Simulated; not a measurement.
Ru III, configuration [Kr] 4d6.

Method: Dirac Kohn-Sham, PBE, spin-unpolarised, spherical densities, finite nucleus; open shells fill j = l - 1/2 first; Fermi nuclear charge, rms radius 4.4809 fm; computed with a radial shooting solver on a logarithmic mesh with Libxc functionals.

Energy parts (Ry):
| part | energy |
|---|---|
| total | -9061.10070 |
| kinetic | 9429.02571 |
| electron-nucleus | -21858.78602 |
| Hartree | 3634.85120 |
| exchange-correlation | -266.19159 |

Orbitals (lengths in bohr, moments of r in powers of bohr):
| orbital | occ. | eigenvalue (Ry) | <1/r> | <r^4> | small-component weight |
|---|---|---|---|---|---|
| 1s1/2 | 2 | -1612.962 | 45.88 | 5.909e-06 | 2.58e-02 |
| 2s1/2 | 2 | -233.1311 | 10.49 | 0.001075 | 5.34e-03 |
| 2p1/2 | 2 | -215.5293 | 10.47 | 0.0007079 | 5.35e-03 |
| 2p3/2 | 4 | -205.9066 | 9.921 | 0.0008016 | 5.16e-03 |
| 3s1/2 | 2 | -42.27940 | 3.625 | 0.05312 | 1.46e-03 |
| 3p1/2 | 2 | -35.45056 | 3.527 | 0.05396 | 1.40e-03 |
| 3p3/2 | 4 | -33.81781 | 3.393 | 0.05973 | 1.35e-03 |
| 3d3/2 | 4 | -21.73250 | 3.216 | 0.05848 | 1.24e-03 |
| 3d5/2 | 6 | -21.41440 | 3.181 | 0.06042 | 1.22e-03 |
| 4s1/2 | 2 | -7.08192 | 1.353 | 2.064 | 3.48e-04 |
| 4p1/2 | 2 | -5.04471 | 1.233 | 3.033 | 2.98e-04 |
| 4p3/2 | 4 | -4.79370 | 1.193 | 3.379 | 2.85e-04 |
| 4d3/2 | 4 | -1.78530 | 0.8790 | 14.33 | 1.65e-04 |
| 4d5/2 | 2 | -1.75797 | 0.8692 | 14.95 | 1.62e-04 |
| 5s1/2 | 0 | -1.39937 | 0.4675 | 107.7 | 5.51e-05 |
| 5p1/2 | 0 | -1.00543 | 0.3901 | 215.7 | 3.96e-05 |
| 5p3/2 | 0 | -0.97988 | 0.3809 | 234.2 | 3.82e-05 |

The highest occupied level is 4d5/2 at -23.918 eV. For comparison, the ionisation energy in NIST's Atomic Spectra Database is 28.470 eV (semi-empirical). In exact Kohn-Sham theory the highest level is minus the ionisation energy, but local and semilocal functionals leave it too shallow, through self-interaction and a potential that decays too fast; potentials with the right tail come closer. The density falls to 0.001 e/bohr^3 at r = 3.49 bohr.

Beside tabulated values, note that spin-unpolarised runs miss the spin-polarisation part of the exchange energy of open shells.

Timing: the calculation behind this took 0.14 s of wall time on one thread (processor not recorded).
